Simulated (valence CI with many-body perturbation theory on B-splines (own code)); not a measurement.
Values are calculated unless marked as measured or tabulated.
# Sensitivity of CI+MBPT for Rn LXXIII

Method: relativistic CI+MBPT: four valence electrons over a frozen Dirac-Fock core [Ne], a basis of 6 s, 6 p, 5 d, 3 f, 1 g functions for each j, with the one-electron correlation potential Σ1 (screened to all orders), the two-electron term Σ2, the three-electron term Σ3, Breit, model QED; selected single and double excitations, second order for the rest, scaled by the run's own slope (own B-spline code, finite nucleus).

No measured spectrum was set against this ion. As an estimate, large intervals hold to a few tenths of a per cent, small ones and those within an open d or f shell to about a per cent.

The reference run has the lowest level (3s^2 3p1/2^2) J=0 and an ionisation energy of 9609.58 eV. Its largest variational space holds 10000 state functions.

Levels are named by their leading jj configuration (3d3/2^4 stands for four electrons in 3d with j = 3/2), which in mixed levels can hold well under half, so a name can repeat and another be missing.

Changed runs:
A. screening of Σ1 on → off
B. factor on the speed of light 1 → 100; QED terms on → off
C. Breit term on → off
D. logarithmic knot step 0.27 → 0.8 (bad on purpose)

Excitation energies of the reference run in cm⁻¹, and shifts in cm⁻¹:

```csv
Level,Reference,A,B,C,D
(3s^2 3p1/2 3p3/2) J=1,5901060,+15,-5900907,+70453,+226
(3s^2 3p1/2 3p3/2) J=2,5988590,+15,,+77164,+225
(3s 3p1/2^2 3p3/2) J=2,7654970,-1.3,,+18392,-232
(3s 3p1/2^2 3p3/2) J=1,7902590,+3.5,-6606724,+25656,-148
(3s^2 3p1/2 3d3/2) J=2,8048830,+22,,+85202,+186
(3s^2 3p1/2 3d3/2) J=1,8511980,+17,,+65634,+99
(3s^2 3p1/2 3d5/2) J=2,9559650,+45,,+107980,+176
(3s^2 3p1/2 3d5/2) J=3,9578280,+46,,+119365,+182
(3s 3p1/2^2 3d3/2) J=1,9846910,+5.3,,+18343,-276
(3s 3p1/2^2 3d3/2) J=2,9921660,+5.4,,+23385,-276
(3s 3p1/2^2 3d5/2) J=3,11311800,+28,,+57076,-285
(3s 3p1/2^2 3d5/2) J=2,11449900,+28,,+52609,-286
Ionisation energy (eV),9609.58,+0.0087,-935.40,+17.96,+0.019
```

A blank means that the level has no clear partner in that run.

Run times: 5 timed runs behind this took 8 to 10 s of wall time each (median 9.9 s), on one thread of Arm Neoverse V2. The hosts were shared with other jobs.
